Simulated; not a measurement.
Consider the ligand exchange at the Al–O bond: `C[O][Al]1[CH2][O]1` + NH₃ → `[NH2][Al]1[CH2][O]1` + CH₃OH.

Computed with an electronic-structure code on PBE0-D4/def2-TZVP structures; ΔE is electronic, products minus reactants. CCSD(T)/CBS adds triple-zeta CCSD(T) − MP2 to the extrapolated MP2 energy (def2 sets, frozen cores). This one scheme is used for every species. Functionals use def2-TZVPP. Each species was taken in one conformer, which may not be the lowest.

```csv
level,ΔE (eV)
r2SCAN-D4,0.41
r2SCAN,0.41
```

What does CCSD(T)/CBS give? (An estimate is asked.)

Computed: +0.41 eV. The listed levels differ from it by 0.00, 0.00 eV.

Largest T1 diagnostic among the species: 0.014.

CCSD(T)/CBS has its own doubt, a few kJ/mol and more with outer-core shells, so smaller differences from it don't rank the levels.

Wall-clock times of runs on species here: CCSD(T)/def2-TZVPP single point (4 runs), 1.6 to 89 s each. They ran on 2 to 4 threads of AMD EPYC 7R13 or Arm Neoverse V1 (where recorded). Some shared hosts; development build.
